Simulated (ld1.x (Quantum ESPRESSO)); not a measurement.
# Logarithmic derivatives: Nd (Z = 60), PAW

ld1.x (Quantum ESPRESSO) 7.5 input, shortened:

```
&input
   title='Nd', zed=60., rel=1, dft='PZ', iswitch=3,
   config='[Xe] 4f3 5d1 6s2 6p0'
 /
 &inputp
   pseudotype=3, lpaw=.true., tm=.true., lloc=-2, rcloc=1.35,
   nlcc=.true., new_core_ps=.true., rcore=1.55,
   which_augfun='PSQ', rmatch_augfun_nc=.true.
 /
8
5S  1  0   2.00   0.00  2.35  2.55  0.0
6S  2  0   2.00   0.00  2.35  2.55  0.0
5P  2  1   6.00   0.00  2.25  2.85  0.0
6P  3  1   0.00   0.00  2.25  2.85  0.0
5D  3  2   1.00   0.00  1.90  2.35  0.0
5D  3  2   0.00   1.05  1.90  2.35  0.0
4F  4  3   3.00   0.00  1.25  1.75  0.0
4F  4  3   0.00   0.15  1.25  1.75  0.0
 &test
   configts(1)='4f3 5s2 5p6 5d1 6s2 6p0'
 /
```

The phase is arctan(r·u′/u) with u = r·R(r), unwrapped; energies in Ry, scanned from -5 to 5 Ry. A pole is an energy at which the radial function vanishes at the test radius. The pseudo phase is shifted by a multiple of π to meet the all-electron one at the reference energy, and phase errors are pseudo minus all-electron; the curves can meet again beyond the range given. Levels narrower than the energy grid can be missing from the lists of poles.

```csv
channel,radius (bohr),reference energy (Ry),"poles, all-electron","poles, pseudo",unbroken range about the reference energy with phases within 0.05 rad,phase error 1 Ry above the reference energy (rad)
s,3.12,-0.30,"-3.17, 2.18","-3.17, 2.21",below 4.6,+0.001
p,3.12,-0.10,"-1.68, 3.34","-3.25, -1.68, 2.45",-1.9 to 0.5,-0.212
d,3.12,-0.23,0.43,0.43,the whole range,+0.000
f,3.12,-0.52,"-0.49, 2.95","-0.49, 2.96",below 4.7,+0.000
```

The ghost test of this file was not conclusive. Its overlap operator is not positive definite in a basis up to 400 Ry (lowest eigenvalue p -0.23), so the file is unfit for use: the generalised eigenproblem breaks down once the basis is large enough, and its test numbers describe a broken file.

Phases in the s channel:

```json
{"E (Ry)": "-5.00", "all-electron": "1.408", "pseudo": "1.408"}
{"E (Ry)": "-4.48", "all-electron": "1.393", "pseudo": "1.393"}
{"E (Ry)": "-3.96", "all-electron": "1.370", "pseudo": "1.370"}
{"E (Ry)": "-3.44", "all-electron": "1.280", "pseudo": "1.280"}
{"E (Ry)": "-2.92", "all-electron": "-1.730", "pseudo": "-1.730"}
{"E (Ry)": "-2.40", "all-electron": "-1.789", "pseudo": "-1.789"}
{"E (Ry)": "-1.88", "all-electron": "-1.839", "pseudo": "-1.839"}
{"E (Ry)": "-1.36", "all-electron": "-1.913", "pseudo": "-1.913"}
{"E (Ry)": "-0.84", "all-electron": "-2.060", "pseudo": "-2.059"}
{"E (Ry)": "-0.32", "all-electron": "-2.498", "pseudo": "-2.499"}
{"E (Ry)": "0.20", "all-electron": "-3.787", "pseudo": "-3.787"}
{"E (Ry)": "0.72", "all-electron": "-4.393", "pseudo": "-4.391"}
{"E (Ry)": "1.24", "all-electron": "-4.576", "pseudo": "-4.575"}
{"E (Ry)": "1.76", "all-electron": "-4.664", "pseudo": "-4.662"}
{"E (Ry)": "2.28", "all-electron": "-4.722", "pseudo": "-4.719"}
{"E (Ry)": "2.80", "all-electron": "-4.768", "pseudo": "-4.764"}
{"E (Ry)": "3.32", "all-electron": "-4.815", "pseudo": "-4.807"}
{"E (Ry)": "3.84", "all-electron": "-4.872", "pseudo": "-4.856"}
{"E (Ry)": "4.36", "all-electron": "-4.960", "pseudo": "-4.927"}
{"E (Ry)": "4.88", "all-electron": "-5.157", "pseudo": "-5.054"}
```

The calculation behind this took 2 s of wall time on one thread (processor not recorded).
